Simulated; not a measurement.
Reactions of `C[NH][Zr]([OH])([NH]C)[NH]C`.

Calculated with an electronic-structure code (gas phase, PBE0-D4/def2-TZVP geometries, no zero-point term in ΔE). CCSD(T)/CBS adds triple-zeta CCSD(T) − MP2 to the extrapolated MP2 energy (def2 sets, frozen cores). This one scheme is used for every species. Functionals use def2-TZVPP. def2 core potentials past Kr. For Br, In, Zr outer-core shells are correlated without core-valence functions, which leaves a few kJ/mol of doubt a bond. Scalar relativity is left out up to krypton. Each species was taken in one conformer, which may not be the lowest.

| reaction | MP2/CBS(def2) (kJ/mol) | CCSD/CBS(def2) (kJ/mol) | B2PLYP (kJ/mol) |
| --- | --- | --- | --- |
| `C[NH][Zr]([OH])([NH]C)[NH]C` + HCl → `C[NH][Zr]([Cl])([NH]C)[NH]C` + H₂O | -67 | -59 | -57 |
| `C[NH][Zr]([OH])([NH]C)[NH]C` + `C[N](C)[In]([OH])[O][SiH3]` → `C[NH][Zr]([NH]C)([NH]C)[N](C)C` + `[OH][In]([OH])[O][SiH3]` | 52 | 56 | 53 |
| `C[NH][Zr]([OH])([NH]C)[NH]C` + `F[SiH](F)[SiH3]` → `C[NH][Zr]([F])([NH]C)[NH]C` + `O[SiH](F)[SiH3]` | -14 | -14 | -19 |
| `C[NH][Zr]([OH])([NH]C)[NH]C` + `Cl[Si]Br` → `C[NH][Zr]([Cl])([NH]C)[NH]C` + `O[Si]Br` | -79 | -77 | -78 |
| `C[NH][Zr]([OH])([NH]C)[NH]C` + `CNC` → `C[NH][Zr]([NH]C)([NH]C)[N](C)C` + H₂O | 58 | 69 | 75 |
| `C[NH][Zr]([OH])([NH]C)[NH]C` + `CNC(O)F` → `C[NH][Zr]([NH]C)([NH]C)[NH]C` + `OC(O)F` | 85 | 85 | 83 |
| `C[NH][Zr]([OH])([NH]C)[NH]C` + CH₃NH₂ → `C[NH][Zr]([NH]C)([NH]C)[NH]C` + H₂O | 67 | 72 | 77 |
| `C[NH][Zr]([OH])([NH]C)[NH]C` + H–F → `C[NH][Zr]([F])([NH]C)[NH]C` + H₂O | -51 | -54 | -60 |

(1) Give the CCSD(T)/CBS values in the same order. (Estimate.)

Largest T1 diagnostic: 0.016, for `[OH][In]([OH])[O][SiH3]`.

Answers

(1) The program gave: -62, 52, -15, -77, 62, 82, 68, -54 kJ/mol.

Wall-clock times of runs on species here (2 to 28 atoms): PBE0-D4/def2-TZVPP single point (18 runs), 0.15 to 15 s each on 2 to 5 threads, plus one NVIDIA H100 GPU for 6 of the runs; PBE0-D4/def2-TZVP vibrational analysis (11 runs), 0.8 s to 5 min each on 2 to 4 threads. They ran on various AMD EPYC and Arm Neoverse processors (where recorded). Some hosts and some GPUs were shared, and the program was a development build.
